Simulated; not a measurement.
H4AlNSi, SMILES `N[Si][AlH2]` (charge 0, multiplicity 3).

Cartesian coordinates (Å):
```xyz
7

N     -1.7621    -0.3937     0.1513
Si    -0.1943    -1.0089    -0.1434
Al     1.7679     0.3328    -0.1558
H     -1.9614     0.5814     0.3095
H     -2.5867    -0.9695     0.1798
H      3.1180    -0.4340    -0.4559
H      1.6186     1.8918     0.1144
```
Charge 0, spin multiplicity 3.

Give the CASSCF energy and the corrected energy for frozen-core SC-NEVPT2@CASSCF(2e,2o)/cc-pVTZ // PBE0-D3(BJ)/def2-TZVP.


```json
{
  "CASSCF energy": "-587.6264 Ha",
  "corrected_energy": "-588.0074 Ha"
}
```
